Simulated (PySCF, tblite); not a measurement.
Isomers of C4H10OSSi, one GFN2-xTB conformer each. Single-point energies are computed at PBE0/pcSseg-1 (PySCF, gas phase, no added dispersion term), electronic only.

Task: Rank them by PBE0/pcSseg-1 energy, lowest first (kJ/mol).
A. `[CH2:1]=[CH:2][CH2:3][O:4][SiH2:5][S:6][CH3:7]` with C1–C2–C3–O4 5°, C2–C3–O4–Si5 87°, C3–O4–Si5–S6 -167°, O4–Si5–S6–C7 -33°
B. `[CH3:1][C:2](=[O:3])[CH2:4][S:5][CH2:6][SiH3:7]` with C1–C2–C4–S5 86°, C2–C4–S5–C6 73°, C4–S5–C6–Si7 -169°
C. `[CH2:1]=[CH:2][S:3][SiH2:4][CH2:5][O:6][CH3:7]` with C1–C2–S3–Si4 -172°, C2–S3–Si4–C5 -54°, S3–Si4–C5–O6 72°, Si4–C5–O6–C7 179°

Result: A (0.0), B (71.3), C (117.5).

As drawn, the lowest has an Si–O bond, which the highest lacks; the highest has an Si–C bond, which the lowest lacks. GFN2-xTB itself gives, in the same order: 0.0, 149.2, 172.1. Both levels put the same isomer lowest; measured from each level's own lowest isomer, the values differ by up to 77.9 kJ/mol (CC(=O)CSC[SiH3]: 149.2 against 71.3).

Task: Which frontier levels, dipoles and rotational constants go with these structures?

Result: 
| SMILES | HOMO (eV, PBE0/pcSseg-1) | LUMO (eV) | dipole (D) | A, B, C (MHz) |
| --- | --- | --- | --- | --- |
| C=CCO[SiH2]SC | -6.73 | 0.20 | 2.58 | 3296, 910.6, 903.8 |
| CC(=O)CSC[SiH3] | -6.63 | -0.76 | 1.54 | 3275, 886.8, 814.5 |
| C=CS[SiH2]COC | -6.35 | 0.19 | 2.92 | 2254, 1148, 803.0 |

Task: What happens when harmonic zero-point energies from GFN2-xTB frequencies are added?

Result: 
```csv
SMILES,ZPE (kJ/mol),electronic (kJ/mol),with ZPE (kJ/mol)
C=CCO[SiH2]SC,337.9,0.0,0.0
CC(=O)CSC[SiH3],328.5,71.3,61.8
C=CS[SiH2]COC,334.7,117.5,114.3
```

The zero-point energies span 9.4 kJ/mol. The order is unchanged.

Wall time of the runs with 17 atoms in the input: PBE0/pcSseg-1 NMR shielding in PySCF (3 runs), 29 to 68 s each. They ran on one thread of Arm Neoverse N1 or Arm Neoverse V2. The hosts were shared, so the times are rough.
